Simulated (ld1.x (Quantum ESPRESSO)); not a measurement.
Hg (Z = 80): PAW pseudisation with LDA (PZ), scalar-relativistic reference atom.

```json
{
 "Element": "Hg (Z = 80)",
 "Generator": "ld1.x (Quantum ESPRESSO) 7.5",
 "Type": "PAW",
 "Functional": "LDA (PZ)",
 "Relativity": "scalar-relativistic",
 "Frozen core": "[Xe] 4f14",
 "Valence charge": "12",
 "Reference configuration": "5d10 6s1 6p0 (charge +1)",
 "Partial waves": "6s (bound): rcut 0.70, rcutus 1.00 bohr; 6s channel at 0.85 Ry: rcut 0.70, rcutus 1.00 bohr; 6p (bound, empty): rcut 2.70, rcutus 3.45 bohr; 6p channel at 2.85 Ry: rcut 2.70, rcutus 3.45 bohr; 5d (bound): rcut 1.70, rcutus 2.15 bohr; 5d channel at -0.75 Ry: rcut 1.70, rcutus 2.15 bohr",
 "Local potential": "all-electron potential smoothed inside 1.20 bohr (lloc = -2)",
 "Core correction": "Bessel-smoothed model core inside 0.75 bohr",
 "Augmentation charge": "BESSEL, radius 0.70 bohr"
}
```

All-electron outer shells of the reference configuration (LDA (PZ), scalar-relativistic, ld1.x):

```json
{"shell": "4f", "level (eV)": "-105.45", "outermost node (bohr)": "–", "outermost maximum (bohr)": "0.37"}
{"shell": "5p", "level (eV)": "-75.92", "outermost node (bohr)": "0.51", "outermost maximum (bohr)": "0.93"}
{"shell": "5d", "level (eV)": "-19.10", "outermost node (bohr)": "0.55", "outermost maximum (bohr)": "1.17"}
{"shell": "6s", "level (eV)": "-15.11", "outermost node (bohr)": "1.08", "outermost maximum (bohr)": "2.13"}
{"shell": "6p", "level (eV)": "-7.68", "outermost node (bohr)": "1.27", "outermost maximum (bohr)": "2.84"}
```

**Question.** Is a potential produced?

**Answer.** No. ld1.x (Quantum ESPRESSO) 7.5 stopped with "run_pseudo: Errors in PS-KS equation": the pseudo-atom solver did not find the valence states with the expected number of nodes, which is the usual sign of a ghost state. The 6s radius of 1.00 bohr lies inside the outermost node of the all-electron wave at 1.08 bohr. Before that it printed "Warning: n=1, l=0 expected 0 nodes, found 1".

Cost: the run behind this lasted 0.74 s of wall time on one thread (processor not recorded).
